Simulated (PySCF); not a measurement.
`C[O]1CC[O](C)->[Mg]<-1([Cl])[Cl]`, C4H10Cl2MgO2

Geometry (Å), atoms numbered from 1 in this order:
```xyz
19

Mg    1.490    0.004    1.042
Cl    0.891   -0.065    3.146
Cl    3.251    0.074   -0.257
O     0.190    1.430    0.070
C     0.701    2.223   -0.982
C    -0.957    0.682   -0.256
C    -0.562   -0.688   -0.809
O     0.138   -1.428    0.164
C    -0.676   -2.221    1.004
H    -0.031    2.989   -1.267
H     0.969    1.623   -1.856
H     1.603    2.698   -0.601
H    -1.504    0.548    0.683
H    -1.588    1.225   -0.972
H    -1.444   -1.239   -1.157
H     0.136   -0.554   -1.642
H    -1.183   -2.995    0.416
H    -1.413   -1.622    1.545
H    -0.010   -2.685    1.730
```

Method: PySCF 2.14.0, GIAO BP86/def2-SVP magnetisability, rotational g tensor and spin-rotation constants, non-relativistic, gas phase. Geometry: GFN2-xTB.

(1) What are the magnetisability and the molar susceptibility?

(2) Split it along the inertial axes a, b, c into diamagnetic and paramagnetic parts about the centre of mass, with the quadrupole moment.

(3) And the rotational g tensor?

## Answers

(1) Isotropic -1925 × 10⁻³⁰ J/T², or -116.0 × 10⁻⁶ cm³/mol; principal values -2022, -1911, -1844 × 10⁻³⁰ J/T², anisotropy 156 × 10⁻³⁰ J/T² (root of half the summed squared differences of the principal values). The susceptibility is in cgs units.

(2) 
```csv
axis,χ (10⁻⁶ cm³/mol),diamagnetic (10⁻⁶ cm³/mol),paramagnetic (10⁻⁶ cm³/mol),summed x² of all electrons (Å²),quadrupole Θ (D Å)
a,-121.4,-1359.8,1238.4,234.3,-3.29
b,-115.1,-1499.7,1384.7,201.3,+4.37
c,-111.4,-1848.2,1736.8,119.2,-1.08
```
Anisotropies 2χaa − χbb − χcc = -16.3 and 2χbb − χaa − χcc = +2.6 × 10⁻⁶ cm³/mol. Θ is traceless in Buckingham's convention.

(3) 
| axis | rotational constant (GHz) | g | nuclear part | electronic part |
| --- | --- | --- | --- | --- |
| a | 0.9508 | -0.0025 | 0.5507 | -0.5532 |
| b | 0.8512 | -0.0066 | 0.5472 | -0.5537 |
| c | 0.6758 | -0.0053 | 0.5461 | -0.5514 |

Asymmetric top; isotopes 12C, 35Cl, 1H, 24Mg, 16O; no vibrational averaging.

The PySCF run behind this (19 atoms in its input) needed 43 s of wall time on one thread of Arm Neoverse V2, with a peak memory of 0.71 GiB. The host was shared with other jobs.
